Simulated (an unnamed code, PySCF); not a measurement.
Reaction R1 + R2 → P1, each structure at its B3LYP-D3(BJ)/def2-TZVP stationary point, reached from a drawn start (curvature not checked).
R1, H2O (SMILES O) (charge 0, multiplicity 1, Z-matrix in Å and degrees):
```
O
H 1 0.9627
H 1 0.9627 2 105.24
```
R2: H3NO3S (SMILES [NH3+]S(=O)(=O)[O-]), charge 0, multiplicity 1.
P1, H5NO4S (SMILES O.[NH3+]S(=O)(=O)[O-]) (charge 0, multiplicity 1, Z-matrix in Å and degrees):
```
N
H 1 1.0154
H 1 1.0160 2 110.27
H 1 1.0353 2 112.00 3 -123.86
O 4 1.8352 1 150.48 2 -146.46
H 5 0.9627 4 123.50 1 115.21
H 5 0.9740 6 106.13 4 102.31
S 1 1.9564 2 108.76 3 119.66
O 8 1.4319 1 99.48 2 -72.68
O 8 1.4342 9 118.91 1 -104.96
O 8 1.4447 9 117.44 10 -150.92
```

P less R. No zero-point or thermal terms. One arrangement of each flexible species, with no search for the lowest. No counterpoise correction.

Cores are frozen in the correlated methods.

The values were computed with the unnamed code (Gaussian orbitals); PySCF for the D3/D4 terms. Each number belongs to the level named beside it.

PBE/def2-TZVPPD gives -11.32 kcal/mol for the reaction energy.

Problem. How do the other levels lie against it? Give each less PBE: PBE-D3(BJ)/def2-TZVPPD, r2SCAN/def2-TZVPPD, PBE0/def2-TZVPPD, wB97M-V/def2-TZVPPD, B2PLYP/def2-TZVPPD, MP2/aug-cc-pV(Q+d)Z, CCSD(T)/aug-cc-pV(D+d)Z.

Solution. PBE-D3(BJ)/def2-TZVPPD -1.47; r2SCAN/def2-TZVPPD -1.33; PBE0/def2-TZVPPD -0.87; wB97M-V/def2-TZVPPD -1.58; B2PLYP/def2-TZVPPD -0.07; MP2/aug-cc-pV(Q+d)Z -1.76; CCSD(T)/aug-cc-pV(D+d)Z -1.71 kcal/mol. 0 of 7 lie above PBE; the widest gap is to MP2/aug-cc-pV(Q+d)Z.

The unnamed code is an electronic-structure program.
